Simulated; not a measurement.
Kinetic energies: the exact non-interacting value of the Kohn-Sham orbitals and orbital-free approximations, as 100 (|E| - |E exact|)/|E exact|, negative where the magnitude is too small. Species: In3+ [Kr] 4d10; Bh [Rn] 5f14 6d5 7s2. Calculated with a radial shooting solver on a logarithmic mesh with Libxc functionals: non-relativistic Kohn-Sham, exchange-only LDA, spin-polarised, spherical densities, point nucleus. Every spin shell is full or empty, so the densities are truly spherical. Functionals are evaluated on that one density, not self-consistently.

functional          In3+       Bh
exact (hartree)  5730.85  36715.9
Thomas-Fermi       -5.32    -4.19
von Weizsacker    -58.19   -67.93
TF + vW           +36.49   +27.88
TF + vW/9          -0.68    -0.63
LC94               +0.07    +0.04
APBEK              +0.12    +0.05
revAPBEK           +0.30    +0.17
Perdew 92          -0.67    -0.62
Thakkar            -0.57    -0.85
Pearson            -0.93    -0.75
LKT               +19.33   +14.26
PG1               +15.19   +11.09
DePristo-Kress     -0.09    -0.20
Ernzerhof          -0.39    -0.45

Cost: of two timed runs behind this, the shorter took 0.16 s of wall time and the longer 0.3 s, on one thread (processor not recorded).
